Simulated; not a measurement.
Program: an electronic-structure code. Geometries: PBE0-D4/def2-TZVP. ΔE: electronic, gas phase. CCSD(T)/CBS adds triple-zeta CCSD(T) − MP2 to the extrapolated MP2 energy (def2 sets, frozen cores). Functionals use def2-TZVPP. B3LYP here is the variant with VWN-RPA as its local correlation; programs differ in this. Elements past krypton have def2 core potentials. For Sn outer-core shells are correlated without core-valence functions, which leaves a few kJ/mol of doubt a bond. One conformer a species, not always the lowest.

`N[CH2][SnH2][NH2]` + `C#C[SiH2]C[SiH3]` → `[NH2][SnH2][CH2][SiH3]` + `C#C[SiH2]CN`  (redistribution)

`N[CH2][SnH2][NH2]`:

Z-matrix (Å, degrees):
```
C
Sn 1 2.161
N 1 1.457 2 107.6
H 1 1.093 2 106.1 3 -116.5
H 1 1.099 2 111.0 3 127.2
N 2 2.033 1 110.8 3 61.8
H 2 1.714 1 107.9 3 -54.4
H 2 1.711 1 113.4 3 -178.3
H 3 1.013 1 111.4 2 -173.3
H 3 1.012 1 111.1 2 67.7
H 6 1.013 2 111.3 1 -37.8
H 6 1.012 2 112.4 1 82.4
```

`C#C[SiH2]C[SiH3]`:

```xyz
13

C    -0.966    2.153   -2.625
C    -0.914    1.243   -1.835
Si   -0.808   -0.123   -0.625
C     0.658    0.115    0.504
Si    0.878   -1.230    1.789
H    -1.016    2.955   -3.326
H    -2.069   -0.148    0.159
H    -0.684   -1.399   -1.375
H     1.564    0.172   -0.109
H     0.553    1.079    1.012
H     2.067   -0.960    2.640
H    -0.322   -1.306    2.665
H     1.060   -2.549    1.127
```

`[NH2][SnH2][CH2][SiH3]`:

Cartesian coordinates in Å:
```
N -0.246 -1.787 1.306
Sn 0.188 0.182 1.552
C 0.260 1.260 -0.318
Si -0.153 0.182 -1.780
H -1.150 -1.957 0.886
H 0.441 -2.291 0.759
H -1.057 0.809 2.539
H 1.715 0.227 2.315
H 1.263 1.680 -0.428
H -0.444 2.094 -0.253
H -1.515 -0.400 -1.630
H -0.119 0.943 -3.060
H 0.818 -0.942 -1.889
```

`C#C[SiH2]CN`:

```xyz
12

C    -1.840   -0.934   -1.798
C    -0.758   -0.535   -1.445
Si    0.859    0.081   -0.846
C     0.625    0.735    0.899
N     0.043   -0.298    1.744
H    -2.792   -1.290   -2.122
H     1.829   -1.041   -0.881
H     1.316    1.167   -1.751
H     1.621    0.992    1.278
H     0.056    1.678    0.853
H    -0.855   -0.593    1.381
H    -0.107    0.038    2.686
```

```json
{"level": "PBE-D4", "ΔE (kJ/mol)": "-3.5", "difference from CCSD(T)/CBS": "0.9"}
{"level": "r2SCAN-D4", "ΔE (kJ/mol)": "-3.7", "difference from CCSD(T)/CBS": "0.7"}
{"level": "PBE0-D4", "ΔE (kJ/mol)": "-4.2", "difference from CCSD(T)/CBS": "0.2"}
{"level": "B3LYP-D4", "ΔE (kJ/mol)": "-3.9", "difference from CCSD(T)/CBS": "0.5"}
{"level": "ωB97X-V", "ΔE (kJ/mol)": "-4.1", "difference from CCSD(T)/CBS": "0.3"}
{"level": "ωB97M-V", "ΔE (kJ/mol)": "-4.7", "difference from CCSD(T)/CBS": "-0.3"}
{"level": "PBE", "ΔE (kJ/mol)": "-1.5", "difference from CCSD(T)/CBS": "2.9"}
{"level": "r2SCAN", "ΔE (kJ/mol)": "-3.2", "difference from CCSD(T)/CBS": "1.2"}
{"level": "SCS-MP2/def2-TZVPP", "ΔE (kJ/mol)": "-3.7", "difference from CCSD(T)/CBS": "0.7"}
{"level": "CCSD/def2-TZVPP", "ΔE (kJ/mol)": "-3.7", "difference from CCSD(T)/CBS": "0.7"}
{"level": "CCSD(T)/def2-TZVPP", "ΔE (kJ/mol)": "-4.2", "difference from CCSD(T)/CBS": "0.2"}
{"level": "HF/def2-QZVPP", "ΔE (kJ/mol)": "-2.3", "difference from CCSD(T)/CBS": "2.1"}
{"level": "SCS-MP2/def2-QZVPP", "ΔE (kJ/mol)": "-3.8", "difference from CCSD(T)/CBS": "0.6"}
{"level": "HF/CBS(def2)", "ΔE (kJ/mol)": "-2.3", "difference from CCSD(T)/CBS": "2.1"}
{"level": "MP2/CBS(def2)", "ΔE (kJ/mol)": "-4.6", "difference from CCSD(T)/CBS": "-0.2"}
{"level": "CCSD/CBS(def2)", "ΔE (kJ/mol)": "-3.8", "difference from CCSD(T)/CBS": "0.6"}
{"level": "CCSD(T)/CBS", "ΔE (kJ/mol)": "-4.4", "difference from CCSD(T)/CBS": "0"}
```

Largest T1 diagnostic among the species: 0.012.

The D4 term adds −3.2 kJ/mol with B3LYP and −1.8 kJ/mol with PBE0; it sums over pairs of atoms, weighted by their polarisabilities, and B3LYP, whose exchange is more repulsive, gets the larger term.

CCSD(T)/CBS has its own doubt, a few kJ/mol and more with outer-core shells, so smaller differences from it don't rank the levels.

Wall-clock times of runs on species here (12 to 13 atoms): PBE-D4/def2-TZVPP single point (4 runs), 1.6 to 3.3 s each; r2SCAN-D4/def2-TZVPP single point (4 runs), 2.4 to 7 s each; wB97X-V/def2-TZVPP single point (4 runs), 3.8 to 11 s each; wB97M-V/def2-TZVPP single point (4 runs), 5.5 to 16 s each; PBE0-D4/def2-TZVP relaxation (4 runs), 15 s to 3.1 min each; CCSD(T)/def2-TZVPP single point (4 runs), 43 s to 6 min each. They ran on 4 threads of various Arm Neoverse and Intel Xeon processors. The hosts were shared, so the times are rough. The program was a development build.
